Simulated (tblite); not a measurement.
Species: C7H11Ga.
Numbering: `[CH2:1]=[C:2]([CH3:3])[C:4]#[C:5][Ga:6]([CH3:7])[CH3:8]` (hydrogens: H9, H10 on C1; H11, H12, H13 on C3; H14, H15, H16 on C7; H17, H18, H19 on C8)

Computed with GFN2-xTB (tblite), gas phase: L-BFGS steps from a force-field or distance-geometry start until the largest atomic force falls under 0.01 eV/Å.

Step 48: E = -589.3966 eV
```
atom  x, y, z in Å  |  force x, y, z in eV/Å
C1     -3.3539   -0.9301   -0.7177    0.028   0.000  -0.004
C2     -2.5365   -0.2156    0.0528   -0.015   0.032   0.008
C3     -3.0279    0.6611    1.1713    0.006   0.014   0.012
C4     -1.1270   -0.2282   -0.1158   -0.033   0.005   0.032
C5      0.0851   -0.1782   -0.2155    0.029  -0.028  -0.001
Ga6     2.0551   -0.0140   -0.2392   -0.014   0.006  -0.002
C7      3.1561   -1.6545   -0.7441   -0.026   0.027   0.028
C8      2.7721    1.8150    0.3084    0.007  -0.010   0.004
H9     -2.9823   -1.5637   -1.5048   -0.005   0.004  -0.004
H10    -4.4222   -0.8979   -0.5759    0.034  -0.013  -0.022
H11    -2.4377    1.5741    1.2240   -0.011   0.009  -0.001
H12    -2.9205    0.1385    2.1226    0.018   0.006   0.000
H13    -4.0761    0.9175    1.0337    0.005  -0.030  -0.009
H14     4.2250   -1.4741   -0.5989   -0.006   0.022  -0.011
H15     2.8686   -2.5108   -0.1285   -0.014  -0.017   0.000
H16     2.9940   -1.9340   -1.7883   -0.002   0.003  -0.008
H17     3.8617    1.8518    0.2243    0.005   0.006  -0.014
H18     2.5061    2.0425    1.3445   -0.010  -0.017   0.009
H19     2.3505    2.6100   -0.3128    0.004  -0.018  -0.017
```

Step 49: E = -589.3970 eV
```
atom  x, y, z in Å  |  force x, y, z in eV/Å
C1     -3.3527   -0.9297   -0.7183    0.028   0.006  -0.005
C2     -2.5369   -0.2165    0.0546    0.000   0.031   0.011
C3     -3.0294    0.6605    1.1716    0.011   0.018   0.014
C4     -1.1271   -0.2306   -0.1114   -0.013   0.010   0.026
C5      0.0851   -0.1800   -0.2123    0.029  -0.028   0.002
Ga6     2.0560   -0.0143   -0.2397   -0.039   0.022  -0.004
C7      3.1553   -1.6533   -0.7452   -0.018   0.001   0.017
C8      2.7728    1.8150    0.3068    0.006   0.002   0.019
H9     -2.9793   -1.5629   -1.5043   -0.004  -0.007  -0.016
H10    -4.4208   -0.8944   -0.5798    0.015  -0.019  -0.022
H11    -2.4409    1.5745    1.2211   -0.009   0.022   0.001
H12    -2.9181    0.1406    2.1237    0.013   0.002   0.005
H13    -4.0781    0.9146    1.0350    0.002  -0.032  -0.007
H14     4.2243   -1.4740   -0.5994   -0.006   0.021  -0.008
H15     2.8660   -2.5087   -0.1288   -0.009  -0.017   0.003
H16     2.9945   -1.9361   -1.7889   -0.004   0.012  -0.003
H17     3.8629    1.8525    0.2244   -0.007   0.006  -0.016
H18     2.5055    2.0403    1.3437   -0.005  -0.018  -0.006
H19     2.3511    2.6118   -0.3128    0.011  -0.031  -0.011
```

Step 50: E = -589.3974 eV
```
atom  x, y, z in Å  |  force x, y, z in eV/Å
C1     -3.3507   -0.9292   -0.7190    0.022   0.012  -0.005
C2     -2.5374   -0.2169    0.0568    0.020   0.019   0.008
C3     -3.0310    0.6604    1.1724    0.013   0.019   0.012
C4     -1.1273   -0.2328   -0.1059    0.024   0.015   0.017
C5      0.0850   -0.1826   -0.2090    0.009  -0.026   0.008
Ga6     2.0562   -0.0142   -0.2408   -0.055   0.031  -0.005
C7      3.1539   -1.6522   -0.7461   -0.005  -0.025   0.000
C8      2.7735    1.8149    0.3053    0.002   0.010   0.027
H9     -2.9755   -1.5621   -1.5039    0.001  -0.014  -0.024
H10    -4.4188   -0.8912   -0.5849   -0.005  -0.024  -0.020
H11    -2.4446    1.5756    1.2180   -0.007   0.035   0.004
H12    -2.9151    0.1432    2.1252    0.007   0.000   0.011
H13    -4.0804    0.9108    1.0365   -0.003  -0.031  -0.002
H14     4.2231   -1.4731   -0.5999   -0.011   0.017  -0.005
H15     2.8633   -2.5070   -0.1290   -0.003  -0.012   0.004
H16     2.9952   -1.9385   -1.7898   -0.007   0.024   0.009
H17     3.8640    1.8533    0.2243   -0.016   0.003  -0.016
H18     2.5048    2.0376    1.3428    0.000  -0.016  -0.017
H19     2.3519    2.6132   -0.3130    0.015  -0.039  -0.005
```

**Question.** Estimate the geometry and energy of step 51. (The exact step hangs on the optimiser's Hessian estimate; all steps are aligned on step 50, rigid shifts and turns removed.)

**Answer.** E = -589.3980 eV, largest force 0.067 eV/Å
```
atom  x, y, z in Å  |  force x, y, z in eV/Å
C1     -3.3475   -0.9284   -0.7204    0.009   0.019  -0.006
C2     -2.5380   -0.2171    0.0601    0.042  -0.002   0.002
C3     -3.0327    0.6605    1.1739    0.013   0.014   0.006
C4     -1.1275   -0.2358   -0.0981    0.063   0.021   0.004
C5      0.0848   -0.1869   -0.2040   -0.018  -0.021   0.014
Ga6     2.0552   -0.0134   -0.2422   -0.056   0.031  -0.004
C7      3.1513   -1.6509   -0.7473    0.009  -0.048  -0.019
C8      2.7746    1.8148    0.3039   -0.003   0.014   0.027
H9     -2.9695   -1.5610   -1.5038    0.008  -0.017  -0.026
H10    -4.4158   -0.8877   -0.5933   -0.022  -0.026  -0.016
H11    -2.4494    1.5777    1.2132   -0.010   0.049   0.011
H12    -2.9102    0.1471    2.1278    0.000   0.002   0.014
H13    -4.0835    0.9051    1.0391   -0.008  -0.026   0.006
H14     4.2207   -1.4713   -0.6005   -0.018   0.012  -0.003
H15     2.8602   -2.5053   -0.1293    0.003  -0.004   0.002
H16     2.9952   -1.9409   -1.7910   -0.009   0.036   0.026
H17     3.8651    1.8544    0.2237   -0.021  -0.002  -0.014
H18     2.5042    2.0344    1.3420    0.004  -0.009  -0.025
H19     2.3531    2.6139   -0.3138    0.014  -0.041   0.003
```

The energy changes by -0.0006 eV. The first-order estimate −F·Δx gives -0.0008 eV and the mean of the old and new forces, exact on a quadratic surface, -0.0006 eV. The step makes an angle of 75° with the force vector and moves no atom by more than 0.010 Å.

The cost below is that of the whole relaxation. The run took 0.71 s of wall time on Arm Neoverse V2, one thread, shared host with 32 logical CPUs at a one-minute load of 38.
